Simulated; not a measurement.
# Ligand exchange: C2H7FSi + C3H9N → C2H9NSi + C3H7F

Gas-phase species: C2H7FSi `CC[SiH2]F`, singlet; C3H9N (isopropylamine) `CC(C)N`, singlet; C2H9NSi `CC[SiH2]N`, singlet; C3H7F `CC(C)F`, singlet. The partners trade F for NH2: Si–F and C–NH2 bonds give way to Si–NH2 and C–F.

Shapes, held fixed at every level: PBE0-D4/def2-TZVP. Flexible molecules stand in one conformer, not always the lowest. Programs: an electronic-structure code. The zero-point and thermal change to 298 K, harmonic and unscaled (PBE0-D4/def2-TZVP), is -3.9 kJ/mol.

| level | kind | ΔH(298 K) (kJ/mol) | less CCSD(T)/CBS estimate |
| --- | --- | --- | --- |
| HF/def2-SVP | Hartree–Fock | +73.1 | -12.7 |
| SPW92/def2-TZVPP | LDA | +74.9 | -10.9 |
| r2SCAN-D4/def2-TZVPP | meta-GGA | +76.9 | -8.9 |
| BHLYP-D4/def2-TZVPP | global hybrid | +79.6 | -6.2 |
| wB97X-V/def2-TZVPP | range-separated hybrid | +77.8 | -8.0 |
| MP2/def2-TZVPP | perturbation theory | +90.5 | +4.7 |
| CCSD/def2-TZVPP | coupled cluster or CI | +84.6 | -1.2 |
| CCSD(T)/CBS estimate | coupled cluster or CI | +85.8 | 0.0 |

The highest level, CCSD(T)/CBS estimate, gives ΔH(298 K) = +85.8 kJ/mol; the levels span +73.1 to +90.5. The column of differences is taken from that level and isn't an error. No measured value is set beside it here. The CBS estimate extrapolates MP2 from def2-TZVPP and def2-QZVPP and adds CCSD(T) − MP2 in the triple-zeta set, cores frozen.

Cost: 32 timed runs behind this (inputs of 11 to 13 atoms) needed 1.1 s to 2.2 min of wall time each (median 5.3 s), on 2 to 4 threads of various AMD EPYC and Arm Neoverse processors (where recorded), plus one NVIDIA H100 GPU for 3 of the runs. Some hosts and some GPUs were shared, so the times are rough. The program was a development build.
